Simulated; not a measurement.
Values are calculated unless marked as measured or tabulated.
Task: All-electron atom: Sg3+ in [Rn] 5f14 6d3 (the NIST ground configuration). Code: a radial shooting solver on a logarithmic mesh with Libxc functionals. Model: scalar-relativistic Kohn-Sham, PBE, spin-polarised, spherical densities, finite nucleus; open shells are filled with parallel spins first (spin-orbit coupling, left out, can overturn this in heavy ions); Fermi nuclear charge, rms radius 5.97 fm (estimated from 0.836 A^(1/3) + 0.57 fm). Some entries of the table are withheld. Estimate them.

orbital,occ.,eigenvalue (eV),<1/r> (bohr^-1),r(max) (bohr)
1s down,1,-165728.7,163.2,0.006076
1s up,1,-165728.7,163.2,0.006076
2s up,1,-32872.73,38.56,0.03813
2s down,1,-32872.66,38.56,0.03813
2p up,3,-25630.40,29.09,0.03432
2p down,3,-25630.33,29.09,0.03432
3s up,1,-8686.203,13.93,0.1094
3s down,1,-8686.184,13.93,0.1094
3p up,3,-6735.944,11.35,0.1161
3p down,3,-6735.925,11.35,0.1161
3d up,5,-5407.763,10.31,0.09577
3d down,5,-5407.717,10.31,0.09577
4s up,1,-2416.269,6.108,0.2424
4s down,1,-2416.214,6.108,0.2424
4p up,3,-1783.433,5.115,0.2667
4p down,3,-1783.384,5.115,0.2667
4d up,5,-1277.251,4.597,0.2692
4d down,5,-1277.191,4.597,0.2692
4f up,7,-785.7920,4.250,0.2283
4f down,7,-785.7360,4.250,0.2283
5s up,1,-606.7757,2.864,0.4875
5s down,1,-606.6363,2.864,0.4875
5p up,3,-400.0339,2.389,0.5516
5p down,3,-399.9197,2.389,0.5517
5d up,5,-221.2574,2.023,0.6103
5d down,5,-221.1491,2.023,0.6104
6s up,1,-118.7563,1.242,0.9988
6s down,1,-117.9787,1.250,0.9964
6p up,3,-68.6289,0.9524,(1)
6p down,3,-67.0478,0.9628,(2)
5f up,7,-57.7799,1.520,(3)
5f down,7,-57.3972,1.528,(4)
6d up,3,-30.0372,0.6397,1.662
6d down,0,-27.7778,0.6419,1.646

Result: 
(1) 6p up r(max) (bohr): 1.219
(2) 6p down r(max) (bohr): 1.212
(3) 5f up r(max) (bohr): 0.7033
(4) 5f down r(max) (bohr): 0.7027

Timing: the calculation behind this took 0.36 s on one thread of Arm Neoverse V2. The host was shared, so the time is rough.
